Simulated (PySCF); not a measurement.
# From computed data to an observable: oscillator strength and radiative lifetime

Ga(H)2(Me)(PH3) (CH₈GaP), SMILES P.[CH3][GaH2] (of its parts, which are bonded in the computed structure), neutral, multiplicity 1.

The structure is a stationary point at r2SCAN-D4/def2-SVP. The structure was generated by enumeration; whether it is a known compound was not checked.

TDDFT-PBE0/def2-SVPD (PySCF) puts the first singlet state with f over 0.02 at 6.24 eV (vertical), with the transition dipole (0.142, -0.438, 0.000) in atomic units.

Q: Find the oscillator strength, the wavelength and the radiative lifetime that this transition would have in vacuum if emission retraced absorption.

A: 
|μ|² = 0.2120 au, so |μ| = 1.17 D. ΔE = 6.24/27.211 = 0.2293 hartree. f = (2/3) ΔE |μ|² = 0.032 (the program prints 0.032).
λ = 1239.84/6.24 = 199 nm; ν = 50329 cm⁻¹.
Einstein's coefficient A = 0.6670 ν² f s⁻¹ (ν in cm⁻¹) = 5.5e7 s⁻¹, so τ = 1/A = 18 ns. This state is S1. The figure is the radiative limit of this one transition; relaxation, internal conversion, crossing to triplets and a medium change what is measured.
